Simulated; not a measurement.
All-electron atom: Md3+ in [Rn] 5f12 (the NIST ground configuration). All-electron calculation, scalar-relativistic Kohn-Sham, r2SCAN, spin-unpolarised, spherical densities, finite nucleus; meta-GGA in the generalised Kohn-Sham scheme; Fermi nuclear charge, rms radius 5.89 fm (estimated from 0.836 A^(1/3) + 0.57 fm). Program: a radial shooting solver on a logarithmic mesh with Libxc functionals.

Unscreened Slater integrals over Kohn-Sham orbitals (hartree).

F0(5f,5f): 0.88479
F2(5f,5f): 0.43856
F4(5f,5f): 0.28652
F6(5f,5f): 0.21051
F0(5f,6p): 0.67673
F2(5f,6p): 0.28988
G2(5f,6p): 0.17916
G4(5f,6p): 0.13371
F0(5f,6s): 0.78903
G3(5f,6s): 0.23637
F0(5f,5d): 1.0194
F2(5f,5d): 0.49221
F4(5f,5d): 0.32041
G1(5f,5d): 0.59446
G3(5f,5d): 0.36853
G5(5f,5d): 0.26357
F0(6p,6p): 0.59135
F2(6p,6p): 0.32425
F0(6p,6s): 0.64870
G1(6p,6s): 0.39637
F0(6p,5d): 0.72355
F2(6p,5d): 0.23526
G1(6p,5d): 0.065316
G3(6p,5d): 0.062999
F0(6s,6s): 0.73656
F0(6s,5d): 0.86865
G2(6s,5d): 0.14706
F0(5d,5d): 1.2330
F2(5d,5d): 0.65177
F4(5d,5d): 0.44510

Derived for the open shells (J is the average intra-shell exchange parameter used in DFT+U). 5f: F4/F2 = 0.653, F6/F2 = 0.480, J = (286 F2 + 195 F4 + 250 F6)/6435 = 0.03635 hartree.

Cost: the run behind this took 0.09 s of wall time on one thread (processor not recorded).
